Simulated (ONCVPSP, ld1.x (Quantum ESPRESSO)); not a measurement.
## Pseudopotentials across the periodic table

Generated with ld1.x 7.5 (TM, RRKJ, ultrasoft, PAW), atompaw 4.2 or ONCVPSP 4.0.1. The cutoff is in Ry: for ld1.x and atompaw files where the sum of valence levels is converged to 10 mRy in a Bessel basis, for ONCV files where the hardest occupied wave has 1 mHa per electron of residual kinetic energy. The error is the largest all-electron minus pseudo excitation energy over each file’s own test configurations (ionisations up to +4, promotions, holes and added fractions of an electron), all of which were solved. The labels leave out finer settings (local radius, basis sizes, second energies), which also bear on the numbers. Spin-polarised tests are not counted. The rows are a selection from randomly drawn settings: files with unsolved tests, undetermined cutoffs or missed reference levels are left out.

A true bound ghost makes a file unfit for plane-wave use even where its test errors are small: the radial tests pick states by their node count and pass the ghost by.

| element | potential | cutoff (Ry) | largest error (meV) | bound ghosts |
| --- | --- | --- | --- | --- |
| Ga | TM semilocal, PBEsol, scalar-relativistic, rc 1.45/1.55 (sp), local s, core correction yes, reference 4s1 4p0 | 30 | -154 | none |
| Rb | ONCV, PBE, scalar-relativistic, rc 2.00/2.90/2.60 (spd), local smoothed, core correction yes, reference 4s2 4p6 5p1, qcut 8/4.9/4.2, projectors 1/2/2 | 34 | +1.0 | none |
| Tc | ONCV, LDA (Perdew-Zunger), scalar-relativistic, rc 1.70/1.80/1.50 (spd), local d, core correction yes, reference 4s2 4p6 4d5 5s1.5, qcut 8.2/6/5.9, projectors 2/3/0 | 68 | -4.4 | none |
| Pd | ONCV, PW91, scalar-relativistic, rc 0.90/1.10/1.70 (spd), local smoothed, core correction yes, reference 4s2 4p6 4d9.5, qcut 5.8/8.7/9.3, projectors 2/3/2 | 402 | -75 | s |
| Er | ONCV, BLYP, scalar-relativistic, rc 1.75/2.30/3.25 (spd), local smoothed, core correction yes, reference 5s2 5p6 5d1 6s1.5, qcut 7.5/7.2/5.2, projectors 2/2/1 | 38 | -297 | none |
| Ra | ONCV, PBE, scalar-relativistic, rc 2.45/3.05/2.35 (spd), local d, core correction yes, reference 6s2 6p6 7s1.5, qcut 5.3/4.3/3.7, projectors 3/2/0 | 19 | +12 | none |
| U | ONCV, PBE, scalar-relativistic, rc 2.55/2.90/4.00/1.80 (spdf), local f, core correction yes, reference 5f2.5 6s2 6p6 6d1.5 7s2, qcut 5.7/5.9/3.7/10.3, projectors 2/2/2/0 | 75 | -36 | s, d |

(1) Fill in the row for B: ONCV, LDA (Perdew-Zunger), scalar-relativistic, rc 1.25/2.10 (sp), local smoothed, core correction yes, reference 2s2 2p1, qcut 4.9/5.1, projectors 2/1.

(2) Fill in the row for Cl: RRKJ, PBEsol, scalar-relativistic, rc 1.25/1.10/1.15 (spd), local p, core correction yes, reference 3s2 3p5.

Answers

(1) cutoff 24 Ry, largest error +102 meV, bound ghosts: none.

(2) cutoff 90 Ry, largest error +146 meV, bound ghosts: none.

Cost: 9 timed runs behind this needed 1.3 to 8.8 s of wall time each (median 4.3 s), on one thread (processor not recorded).
